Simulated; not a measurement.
A set of 12 reactions (substitution), with CCSD(T)/CBS values in kJ/mol:

| reaction | ΔE |
| --- | --- |
| `C/C([SiH3])=C\F` + `N[SiH](N)F` → `CN[SiH](N)F` + `F/C=C/[SiH3]` | 47.7 |
| `BN=CC` + `CCO` → `B/N=C\OCC` + CH₄ | -8.1 |
| `C[SiH2]N(C)C` + `[SiH3]N[AsH2]` → `C[AsH]N[SiH3]` + `CN(C)[SiH3]` | 21.2 |
| `C[CH2][Zn][F]` + `[OH][Ga]([F])[SH]` → `C[O][Ga]([F])[SH]` + `[CH3][Zn][F]` | 42.9 |
| `O=COC[SiH2]Cl` + CH₃NH₂ → `CNC[SiH2]Cl` + `O=CO` | -19.2 |
| `CS[CH2][ZnH]` + H–F → `F[CH2][ZnH]` + CH₃SH | 76.2 |
| `F/C=C\C=C(F)F` + HCl → `FC(F)=CCl` + `C=CF` | 69.2 |
| `C#COC[SiH3]` + `OBF` → `FBOC[SiH3]` + `C#CO` | 9.9 |
| `COC(=O)OC` + `C#CO` → `C#COC(=O)OC` + CH₃OH | 39.8 |
| `OC(O)[SiH3]` + H₂S → `OC([SiH3])S` + H₂O | -11.3 |
| `O=CNCF` + CH₃NH₂ → `CNC=O` + `NCF` | -24.5 |
| `C=[CH][AlH][NH2]` + `BS` → `BSC=C` + `[NH2][AlH2]` | 35.7 |

Gas-phase electronic energies from the program, PBE0-D4/def2-TZVP geometries. CCSD(T)/CBS adds triple-zeta CCSD(T) − MP2 to the extrapolated MP2 energy (def2 sets, frozen cores). This one scheme is used for every species. Double bonds are as drawn, so ΔE can hold a change between cis and trans. DFT in def2-TZVPP. B3LYP here is the variant with VWN-RPA as its local correlation; programs differ in this. For As, Ga outer-core shells are correlated without core-valence functions, which leaves a few kJ/mol of doubt a bond. Scalar relativity is left out up to krypton. One conformer a species, not always the lowest.

**Question.** Give the mean, mean absolute and largest difference (level minus CCSD(T)/CBS, kJ/mol) for: r2SCAN-D4, PBE0-D4, B3LYP-D4, B2PLYP, r2SCAN, PBE0, B3LYP, HF/def2-TZVPP, MP2/def2-TZVPP, SCS-MP2/def2-TZVPP, CCSD/def2-TZVPP, CCSD(T)/def2-TZVPP, HF/def2-QZVPP, CCSD/CBS(def2). (Best estimate.)

**Answer.** The program gave:
```csv
level,mean,mean absolute,largest
r2SCAN-D4,-1.2,4.9,-11.9
PBE0-D4,-1.3,3.4,-7.8
B3LYP-D4,-2.7,4.7,-18.4
B2PLYP,-1.9,4.1,-17.2
r2SCAN,-1.3,5.0,-13.9
PBE0,-1.6,4.0,-14.5
B3LYP,-3.1,6.8,-30.8
HF/def2-TZVPP,-2.2,9.5,-37.1
MP2/def2-TZVPP,0.4,3.4,9.2
SCS-MP2/def2-TZVPP,-1.0,2.4,5.0
CCSD/def2-TZVPP,-0.2,3.3,-11.5
CCSD(T)/def2-TZVPP,-0.2,2.5,7.9
HF/def2-QZVPP,-2.3,9.4,-37.1
CCSD/CBS(def2),0.0,1.5,-5.1
```

The largest T1 diagnostic in the set is 0.016, for `O=CO` (customary mark 0.02).

CCSD(T)/CBS is a level of theory with its own doubt, and the functionals carry their triple-zeta basis error, so these figures describe this set and don't rank the functionals.

Wall-clock times of runs on species here (2 to 16 atoms): PBE0-D4/def2-TZVPP single point (46 runs), 0.15 to 6 s each on 2 to 4 threads, plus one NVIDIA H100 GPU for one of the runs; r2SCAN-D4/def2-TZVPP single point (46 runs), 0.45 to 11 s each on 2 to 4 threads, plus one NVIDIA H100 GPU for one of the runs; MP2/def2-QZVPP single point (29 runs), 3.7 to 38 s each on 2 to 4 threads, plus one NVIDIA H100 GPU for 2 of the runs; PBE0-D4/def2-TZVP vibrational analysis (41 runs), 0.8 s to 4.7 min each on 2 to 4 threads, plus one NVIDIA H100 GPU for 2 of the runs. They ran on various AMD EPYC, Arm Neoverse and Intel Xeon processors (where recorded). Some hosts and some GPUs were shared with other jobs. The program was a development build.
